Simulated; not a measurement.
Values are calculated unless marked as measured or tabulated.
Species: the titanium ion Ti+. Configuration: [Ar] 3d1.75 4s1 4f0.25 (fractional occupations, a model configuration).

Code: a radial shooting solver on a logarithmic mesh with Libxc functionals. Model: non-relativistic Kohn-Sham, PBE, spin-polarised, spherical densities, point nucleus; open shells are filled with parallel spins first.

Energy parts (hartree):
part                       energy
total                  -848.75559
kinetic                 848.00916
electron-nucleus      -2002.98425
Hartree                 347.68306
exchange-correlation    -41.46355

Orbitals (lengths in bohr, moments of r in powers of bohr; <r^-3> diverges for s and p1/2; r(max) is where P^2 peaks):
| orbital | occ. | eigenvalue (hartree) | <r> | <r^-3> | <r^2> | r(max) |
|---|---|---|---|---|---|---|
| 1s up | 1 | -178.1084 | 0.07017 | - | 0.006608 | 0.04613 |
| 1s down | 1 | -178.1074 | 0.07017 | - | 0.006608 | 0.04613 |
| 2s up | 1 | -19.88903 | 0.3277 | - | 0.1269 | 0.2713 |
| 2s down | 1 | -19.86832 | 0.3275 | - | 0.1267 | 0.2712 |
| 2p up | 3 | -16.67199 | 0.2910 | 257.8 | 0.1044 | 0.2206 |
| 2p down | 3 | -16.65591 | 0.2907 | 258.1 | 0.1042 | 0.2205 |
| 3s up | 1 | -2.66395 | 1.012 | - | 1.181 | 0.8750 |
| 3s down | 1 | -2.59827 | 1.011 | - | 1.179 | 0.8750 |
| 3p up | 3 | -1.81614 | 1.083 | 29.75 | 1.381 | 0.9029 |
| 3p down | 3 | -1.74999 | 1.082 | 29.76 | 1.378 | 0.9026 |
| 3d up | 1.75 | -0.53715 | 1.443 | 2.154 | 2.686 | 0.9641 |
| 3d down | 0 | -0.46842 | 1.432 | 2.180 | 2.638 | 0.9624 |
| 4s up | 1 | -0.44791 | 3.059 | - | 10.61 | 2.672 |
| 4p up | 0 | -0.29907 | 3.694 | 2.553 | 15.59 | 3.163 |
| 5s up | 0 | -0.14785 | 7.526 | - | 63.65 | 6.706 |
| 4d up | 0 | -0.12853 | 6.396 | 0.1518 | 47.59 | 5.383 |
| 4f up | 0.25 | -0.06676 | 11.00 | 0.001847 | 134.8 | 10.20 |

The highest occupied level is 4f up at -1.817 eV. The configuration is held as typed, so some empty levels lie below it. Summed over all electrons, <r^2> = 60.54 bohr^2, which gives a Langevin (diamagnetic) susceptibility term of -47.9 x 10^-6 cm^3/mol. The density falls to 0.001 e/bohr^3 at r = 4.09 bohr.

Time and hardware: the calculation behind this took 0.3 s (wall time) on one thread (processor not recorded).
